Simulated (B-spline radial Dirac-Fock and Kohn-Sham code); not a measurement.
Muonic X-ray lines of ²⁰³Fr

Nucleus: ²⁰³Fr, Fermi distribution (skin thickness 2.3 fm), rms radius 5.556 fm (measured, Angeli and Marinova 2013).

The run's input, task.json:

```json
{"items": [{
  "Z": 87,
  "q": 0,
  "cfg": [[1, 0, 2], [2, 0, 2], [2, 1, 6], [3, 0, 2], [3, 1, 6], [3, 2, 10], [4, 0, 2], [4, 1, 6], [4, 2, 10], [4, 3, 14], [5, 0, 2], [5, 1, 6], [5, 2, 10], [6, 0, 2], [6, 1, 6], [7, 0, 1]],
  "A": 203,
  "rrms": 5.556,
  "do": "muonic",
  "nuclei": [[203, 203.000941, 5.556, "measured", "fermi"]]
}]}
```

Run with: `python xray2_run.py task.json out`

Level of theory: the Dirac equation of a negative muon with reduced mass in the field of a spherical finite nucleus, with the Uehling potential to all orders; nuclear polarisation, deformation, hyperfine structure, self-energy, higher-order vacuum polarisation, relativistic recoil and electron screening are left out; a radial atomic solver.

```csv
transition,energy (keV),"point nucleus, no QED (keV)"
2p3/2 → 1s1/2,6331,18550
2p1/2 → 1s1/2,6117,17830
3p3/2 → 1s1/2,9162,21560
3d5/2 → 2p3/2,2776,3070
3d3/2 → 2p1/2,2936,3735
4f7/2 → 3d5/2,1058,1053
4f5/2 → 3d3/2,1100,1099
5g9/2 → 4f7/2,486.3,483.9
6h11/2 → 5g9/2,262.9,261.9
```

The 2p fine-structure splitting is 213.3 keV, and 2s lies 1406 keV above 2p1/2.

Values without a named source are computed, but for edge energies of neutral atoms, which are taken from tables.
